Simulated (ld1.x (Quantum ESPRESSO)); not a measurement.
**PBE PAW dataset for beryllium, scalar-relativistic all-electron reference.**

The input file (ld1.x (Quantum ESPRESSO) 7.5):

```
&input
   title='Be', zed=4., rel=1, dft='PBE', iswitch=3,
   config='[He] 2s2 2p0',
   nld=2, rlderiv=4.60, eminld=-10.0, emaxld=5.0, deld=0.04
 /
 &inputp
   pseudotype=3, lpaw=.true., tm=.true., lloc=-1, rcloc=4.10,
   nlcc=.false.,
   which_augfun='BESSEL', rmatch_augfun=0.60,
   file_pseudopw='Be.UPF', file_wfcaegen='ae.wfc', file_wfcncgen='nc.wfc', file_beta='beta', file_chi='chi', file_wfcusgen='us.wfc'
 /
4
1S  1  0   2.00   0.00  0.70  0.80  0.0
2S  2  0   2.00   0.00  0.70  0.80  0.0
2P  2  1   0.00   0.00  3.05  4.25  0.0
2P  2  1   0.00   0.70  3.05  4.25  0.0
 &test
   configts(1)='1s2 2s2 2p0'
 /
```

Command:

```bash
ld1.x < Be.in > Be.out
```

Resulting log (shortened: banner, matrices, multipoles, cross overlaps and the repeated all-electron block are left out):

```
[... start of the log left out ...]

      Generating local potential from pseudized AE potential:
      Matching radius rcloc =   4.1000

      Local pseudo, rcloc= 4.111 Estimated cut-off energy=     1.44 Ry

      Computing core charge for PAW:
      Integrated core pseudo-charge :   0.00
      Wfc-us  1S rcutus= 0.810  Estimated cut-off energy=    77.79 Ry
      Wfc-us  2S rcutus= 0.810  Estimated cut-off energy=   167.68 Ry
      Wfc-us  2P rcutus= 4.215  Estimated cut-off energy=     4.47 Ry
      Wfc-us  2P rcutus= 4.215  Estimated cut-off energy=     4.03 Ry

     Required augmentation: BESSEL   radius:    0.600000
     Suggested rho cutoff for augmentation: 147.76 Ry

     Estimated PAW energy =  -29.265949 Ryd

     ------------------- End of pseudopotential generation -------------------

     Computing logarithmic derivative in   4.57211

       Warning: n=1, l=0 expected 0 nodes, found 1
       Setting wfc to zero for this iteration
       (This warning will only be printed once per wavefunction)

       Zero norm: self consistency problem; state:  1 (l=  0, j=0.0)

 %%%%%%%%%%%%%%%%%%%%%%%%%%%%%%%%%%%%%%%%%%%%%%%%%%%%%%%%%%%%%%%%%%%%%%%%%%%%%%
     Error in routine new_paw_hamiltonian (1):
     negative rho
 %%%%%%%%%%%%%%%%%%%%%%%%%%%%%%%%%%%%%%%%%%%%%%%%%%%%%%%%%%%%%%%%%%%%%%%%%%%%%%

     stopping ...
```

The run stopped because the pseudo-density turned negative during the self-consistent test, most likely because a state had been found with a wrong node count and its wave set to zero before.

The run took about 0.24 s on one core of a shared server CPU.
